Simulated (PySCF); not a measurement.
Computed spin Hamiltonian

Species: C6H12NO (doublet state).
Z-matrix (Å and degrees, GFN2-xTB geometry), rows numbered from 1:
```
C 
C   1  1.4728
C   2  1.4304  1  119.96
O   3  1.2344  2  122.09  1     2.16
N   3  1.3804  2  117.62  1  -177.81
C   5  1.4407  3  124.02  2     0.22
C   5  1.4451  3  118.26  2  -174.06
C   7  1.5280  5  112.29  3   102.55
H   1  1.0937  2  110.89  3  -117.00
H   1  1.0874  2  109.51  3     3.75
H   1  1.0931  2  110.73  3   125.09
H   2  1.0760  1  118.27  3   176.88
H   6  1.0950  5  112.05  3   -68.77
H   6  1.0887  5  108.62  3   171.74
H   6  1.0920  5  110.96  3    53.22
H   7  1.0954  5  109.04  3  -135.00
H   7  1.0921  5  106.53  3   -17.36
H   8  1.0870  7  109.77  5   -59.01
H   8  1.0866  7  109.82  5  -178.46
H   8  1.0881  7  111.16  5    61.34
```

The hyperfine couplings belong to this conformer and change with its torsions.

The species is `C[CH]C(=O)N(C)CC` [radical].

Level of theory: UKS B3LYP, pcH-1 on C H N O, non-relativistic, mean-field spin-orbit, GIAO in PySCF 2.14.0. The structure is a single GFN2-xTB conformer in the gas phase; no vibrational or solvent corrections. A GFN2-xTB geometry isn't a minimum of the functional, and hyperfine couplings can be far from their values at a DFT geometry. No stability test was run, so a lower SCF solution isn't excluded.

```
g1, g2, g3                      : 2.00214, 2.00348, 2.00469
g_iso                           : 2.00343
Form of g                       : rhombic: the two nearest values differ by 47 % of g3 − g1
⟨S²⟩                            : 0.7555 (exact 0.7500)
HOMO–LUMO gap, α and β orbitals : 7.00, 3.42 eV
Basis functions                 : 320
```

Isotropic coupling and dipolar principal values T1 to T3, in MHz; ρ(0) is the spin density at the nucleus:

```tsv
atom	isotope	a_iso	T1	T2	T3	Mulliken spin population	ρ(0) (bohr⁻³)
C1	13C	-28.9	-2.9	0.7	2.2	-0.07	-0.0257
C2	13C	71.0	-69.7	-69.0	138.7	0.89	0.0631
C3	13C	-37.7	-7.0	1.2	5.8	-0.08	-0.0335
O4	17O	-9.6	-44.5	21.7	22.8	0.14	0.0158
N5	14N	2.5	-3.8	-3.2	7.1	0.06	0.0077
C6	13C	-2.3	-0.7	-0.4	1.1	-0.01	-0.0020
C7	13C	-3.3	-0.6	-0.1	0.7	0.00	-0.0029
C8	13C	8.0	-0.9	-0.7	1.6	0.01	0.0071
H9	1H	112.8	-5.0	-3.1	8.1	0.04	0.0252
H10	1H	2.4	-4.0	-3.2	7.2	0.00	0.0005
H11	1H	101.7	-5.1	-3.2	8.2	0.04	0.0227
H12	1H	-54.5	-33.0	-0.9	33.9	-0.03	-0.0122
H13	1H	3.5	-2.5	-2.0	4.5	0.00	0.0008
H14	1H	0.5	-1.4	-1.2	2.6	0.00	0.0001
H15	1H	1.4	-3.2	-2.4	5.6	0.00	0.0003
H16	1H	7.4	-1.3	-1.0	2.3	0.00	0.0017
H17	1H	1.4	-2.0	-1.1	3.2	0.00	0.0003
H18	1H	-0.5	-1.3	-0.6	1.9	0.00	-0.0001
H19	1H	0.9	-0.8	-0.6	1.3	0.00	0.0002
H20	1H	-0.6	-1.0	-0.6	1.6	0.00	-0.0001
```

The Mulliken spin populations are largest on C2 (+0.89), O4 (+0.14), C3 (-0.08) and C1 (-0.07). The positive populations add up to 1.20 and the negative ones to -0.20, together 2S = 1. The angles at C2 add up to 359.9°, so it is planar; its axial dipolar tensor and the negative coupling of its proton fit spin in a p orbital normal to that plane.

Axes: g3 points within 12° of the C3–O4 bond.

Under fast tumbling the dipolar parts average out, and these isotropic splittings remain: 3 × 1H (H9/H10/H11, I = 1/2, 4 lines) with 2.58 mT, 1 × 1H (H12, I = 1/2, 2 lines) with 1.94 mT, 2 × 1H (H16/H17, I = 1/2, 3 lines) with 0.16 mT, 1 × 14N (N5, I = 1, 3 lines) with 0.09 mT and 3 × 1H (H13/H14/H15, I = 1/2, 4 lines) with 0.06 mT.

Means are taken over nuclei equivalent by connectivity, which assumes that they swap fast. The three 1H nuclei of mean +72.3 MHz run from 2.4 to 112.8 MHz in the frozen geometry. The 1H value of +4.4 MHz is a mean of couplings from 1.4 to 7.4 MHz in this one geometry, not an average over conformers.

The 13C coupling of C2 (71.0 MHz) shows only in satellite lines or after enrichment, since that isotope makes up about 1.07 % of natural carbon.

The 17O coupling of O4 (-9.6 MHz) shows only in satellite lines or after enrichment, since that isotope makes up about 0.038 % of natural oxygen.

Hardware: one thread of an Arm Neoverse V1, on a shared host. Cost: 2.2 min (grids of density and orbitals included), 1.1 GiB resident at most.
